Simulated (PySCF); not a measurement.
Isomers of C3H4O. All species are isolated molecules in the gas phase. One relaxed conformer stands for each flexible species; it need not be the lowest. Strings in code marks are SMILES.

The four lowest singlet excitations (Tamm–Dancoff). The numbers are results of M06-2X/def2-TZVP in PySCF 2.14.0, not measurements. Excitations are Tamm–Dancoff values on a coarser integration grid. The basis has no diffuse functions, so Rydberg states are missing or too high.

```csv
state,energy (eV),wavelength (nm),oscillator strength
S1,4.55,272,0.000
S2,6.77,183,0.000
S3,7.16,173,0.000
S4,7.40,167,0.028
```

Q: Identify which member gives these states.
A. `OC1C=C1` (H–O–C–C torsion 97°)
B. `CC1=CO1`
C. `C=C=CO`
D. `OC1=CC1` (H–O–C–C torsion 180°)

A: C, `C=C=CO`
